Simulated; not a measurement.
Reactions of `C[CH2][In]([F])[F]`.

Program: an electronic-structure code. Geometries: PBE0-D4/def2-TZVP. ΔE: electronic, gas phase. CCSD(T)/CBS is the MP2 limit (def2-TZVPP, def2-QZVPP) plus CCSD(T) − MP2 in def2-TZVPP, frozen cores. This one scheme is used for every species, atoms too. Double bonds are as drawn, so ΔE can hold a change between cis and trans. Functionals use def2-TZVPP. B3LYP here is the variant with VWN-RPA as its local correlation; programs differ in this. No spin–orbit coupling; open shells (•) take unrestricted orbitals. Spin–orbit coupling would lower the free atoms: a little for C, F; strongly for In. def2 core potentials past Kr. For In, Se outer-core shells are correlated without core-valence functions, so the limit isn't a true one: a few kJ/mol of doubt a bond, and 10 to 20 or more in all where bonds break to atoms. Scalar relativity is left out up to krypton. One conformer a species, not always the lowest.

```
                                                                     reaction  CCSD(T)/CBS(def2) (kJ/mol)
                                 `C[CH2][In]([F])[F]` → `[F][InH][F]` + `C=C`                         134
                              `C[CH2][In]([F])[F]` → 2 C• + 2 F• + 5 H• + In•                        3598
                       `C[CH2][In]([F])[F]` + HCl → `[F][In]([F])[Cl]` + `CC`                           ?
`C[CH2][In]([F])[F]` + `C/C(Cl)=C/F` → `C/C(F)=C(/C)Cl` + `[CH3][In]([F])[F]`                         -36
                     `C[CH2][In]([F])[F]` + H₂Se → `[F][In]([F])[SeH]` + `CC`                        -115
       `C[CH2][In]([F])[F]` + `CC(C)(C)N` → `CC(C)(C)[NH][In]([F])[F]` + `CC`                         -24
                     `C[CH2][In]([F])[F]` + H₂S → `C[CH2][In]([F])[SH]` + H–F                           ?
                     `C[CH2][In]([F])[F]` + HCl → `C[CH2][In]([F])[Cl]` + H–F                         -59
               `C[CH2][In]([F])[F]` → `[CH3][In]([F])[F]` + `[CH2]` (triplet)                           ?
                      `C[CH2][In]([F])[F]` + H₂O → `O[CH2][In]([F])[F]` + CH₄                          66
```

(1) Fill in the missing values. (An estimate is asked.)

Largest T1 diagnostic: 0.017, for `[F][InH][F]`.

Answers

(1) The calculation gave: `C[CH2][In]([F])[F]` + HCl → `[F][In]([F])[Cl]` + `CC`: -99.8 kJ/mol; `C[CH2][In]([F])[F]` + H₂S → `C[CH2][In]([F])[SH]` + H–F: -32.4 kJ/mol; `C[CH2][In]([F])[F]` → `[CH3][In]([F])[F]` + `[CH2]` (triplet): +424.1 kJ/mol.

Wall-clock times of runs on species here (2 to 18 atoms): PBE0-D4/def2-TZVPP single point (21 runs), 0.15 to 7 s each on 2 to 4 threads, plus one NVIDIA H100 GPU for one of the runs; CCSD(T)/def2-TZVPP single point (21 runs), 0.25 s to 10 min each on 2 to 4 threads, plus one NVIDIA H100 GPU for 4 of the runs; PBE0-D4/def2-TZVP relaxation (21 runs), 0.6 s to 4.1 min each on 2 to 4 threads, plus one NVIDIA H100 GPU for 3 of the runs; PBE0-D4/def2-TZVP vibrational analysis (18 runs), 0.8 s to 6.2 min each on 2 to 4 threads, plus one NVIDIA H100 GPU for one of the runs. They ran on various AMD EPYC and Arm Neoverse processors (where recorded). Some hosts and some GPUs were shared with other jobs. The program was a development build.
